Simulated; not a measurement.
Isolated molecules relaxed with PBE0-D4/def2-TZVP; ΔE leaves out vibrations. CCSD(T)/CBS adds triple-zeta CCSD(T) − MP2 to the extrapolated MP2 energy (def2 sets, frozen cores). DFT in def2-TZVPP. Elements past krypton have def2 core potentials. For Sn outer-core shells are correlated without core-valence functions, which leaves a few kJ/mol of doubt a bond. One conformer a species, not always the lowest.

Reaction (formal exchange of groups at the Sn–H bond): `[Cl][SnH3]` + `C=CCCCl` → `C=[CH][SnH2][Cl]` + `CCCl`

`[Cl][SnH3]`:

Cartesian coordinates in Å:
```
Cl 1.009 0.734 -1.750
Sn -0.087 -0.063 0.150
H 0.939 0.277 1.462
H -0.303 -1.731 -0.097
H -1.559 0.783 0.234
```

`C=CCCCl`:

Cartesian coordinates in Å:
```
C 0.802 -1.745 -0.617
C 0.384 -0.493 -0.743
C 0.379 0.510 0.361
C -0.999 1.054 0.685
Cl -1.687 1.992 -0.672
H 0.783 -2.435 -1.452
H 1.184 -2.124 0.326
H 0.009 -0.148 -1.703
H 1.032 1.352 0.107
H 0.779 0.055 1.275
H -1.704 0.250 0.895
H -0.963 1.732 1.537
```

`C=[CH][SnH2][Cl]`:

Z-matrix (Å, degrees):
```
Sn
C 1 2.113
Cl 1 2.341 2 107.2
H 1 1.703 2 114.2 3 115.5
H 1 1.704 2 110.2 3 -115.6
C 2 1.327 1 121.6 3 117.4
H 2 1.087 1 118.7 3 -62.5
H 6 1.087 2 121.7 1 179.9
H 6 1.087 2 122.5 1 -0.3
```

`CCCl`:

Z-matrix (Å, degrees):
```
C
C 1 1.507
H 1 1.091 2 111.0
H 1 1.094 2 109.6 3 119.7
H 1 1.091 2 111.0 3 -120.6
Cl 2 1.788 1 111.4 3 60.3
H 2 1.089 1 111.9 3 179.1
H 2 1.089 1 111.9 3 -58.5
```

```json
{"level": "r2SCAN", "ΔE (eV)": "-0.18"}
{"level": "HF/CBS(def2)", "ΔE (eV)": "-0.16"}
```

Question: What does CCSD(T)/CBS give? (An estimate is asked.)

Answer: the program gave: -0.24 eV. The listed levels differ from it by 0.06, 0.08 eV.

Largest T1 diagnostic among the species: 0.012.

Leaving LDA and LC-ωPBE aside and taking each functional with its dispersion term where it has one, the values, not all of them listed here, spread over 0.11 eV, from B2PLYP to B97M-V. LDA lies +0.14 eV from PBE without D4. In def2-TZVPP, CCSD(T) changes the Hartree–Fock value by −0.04 eV (the triples alone add −0.01 eV) and MP2 changes it by −0.08 eV. From BLYP to BHLYP (50 % exact exchange), in def2-TZVPP and without D4, ΔE moves by +0.06 eV.

CCSD(T)/CBS has its own doubt, a few kJ/mol and more with outer-core shells, so smaller differences from it don't rank the levels.

Wall-clock times of runs on species here (5 to 12 atoms): PBE0-D4/def2-TZVPP single point (4 runs), 1.1 to 3 s each; LC-wPBE/def2-TZVPP single point (3 runs), 1.6 to 2.6 s each; B97M-V/def2-TZVPP single point (4 runs), 2.7 to 9 s each; PBE0-D4/def2-TZVP relaxation (4 runs), 5.5 to 43 s each; CCSD(T)/def2-TZVPP single point (4 runs), 5.5 s to 3 min each; PBE0-D4/def2-TZVP vibrational analysis (4 runs), 15 s to 2.8 min each. They ran on 2 to 4 threads of Arm Neoverse V1 or Intel Xeon Platinum 8488C (where recorded). Some hosts were shared, so the times are rough. The program was a development build.
